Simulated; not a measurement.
Pd+, 45 electrons, occupied as [Kr] 4d9.

Method: non-relativistic Kohn-Sham, Tao-Mo meta-GGA, spin-polarised, spherical densities, point nucleus; open shells are filled with parallel spins first (spin-orbit coupling, left out, can overturn this in heavy ions); meta-GGA in the generalised Kohn-Sham scheme; relativity is left out, which matters for an element this heavy; computed with a radial shooting solver on a logarithmic mesh with Libxc functionals.

Energy parts (hartree):
| part | energy |
|---|---|
| total | -4938.88284 |
| kinetic | 4936.83900 |
| electron-nucleus | -11748.59087 |
| Hartree | 2012.81060 |
| exchange-correlation | -139.94157 |

Orbitals (lengths in bohr, moments of r in powers of bohr; <r^-3> diverges for s and p1/2):
| orbital | occ. | eigenvalue (hartree) | <r^-3> | <r^2> |
|---|---|---|---|---|
| 1s down | 1 | -862.4435 | - | 0.001465 |
| 1s up | 1 | -862.4434 | - | 0.001465 |
| 2s up | 1 | -123.7674 | - | 0.02427 |
| 2s down | 1 | -123.7617 | - | 0.02427 |
| 2p up | 3 | -114.8503 | 3092 | 0.01840 |
| 2p down | 3 | -114.8461 | 3093 | 0.01840 |
| 3s up | 1 | -22.59734 | - | 0.1748 |
| 3s down | 1 | -22.59587 | - | 0.1748 |
| 3p up | 3 | -19.03943 | 537.3 | 0.1710 |
| 3p down | 3 | -19.03672 | 537.2 | 0.1710 |
| 3d up | 5 | -12.53582 | 83.12 | 0.1521 |
| 3d down | 5 | -12.52997 | 83.11 | 0.1521 |
| 4s up | 1 | -3.33891 | - | 1.084 |
| 4s down | 1 | -3.31325 | - | 1.083 |
| 4p up | 3 | -2.24839 | 84.22 | 1.278 |
| 4p down | 3 | -2.22164 | 84.37 | 1.277 |
| 4d up | 5 | -0.55062 | 7.462 | 2.529 |
| 4d down | 4 | -0.52457 | 7.408 | 2.579 |

The highest occupied level is 4d down at -14.274 eV. Summed over all electrons, <r^2> = 35.85 bohr^2, which gives a Langevin (diamagnetic) susceptibility term of -28.4 x 10^-6 cm^3/mol. Spin moment in Bohr magnetons: 1. For comparison, the ionisation energy in NIST's Atomic Spectra Database is 19.4 eV (semi-empirical). In exact Kohn-Sham theory the highest level is minus the ionisation energy, but local and semilocal functionals leave it too shallow, through self-interaction and a potential that decays too fast; potentials with the right tail come closer. Virial ratio -V/T = 2.00041.

Cost: the calculation behind this took 0.25 s of wall time on one thread of Arm Neoverse N1. The host was shared, so the time is rough.
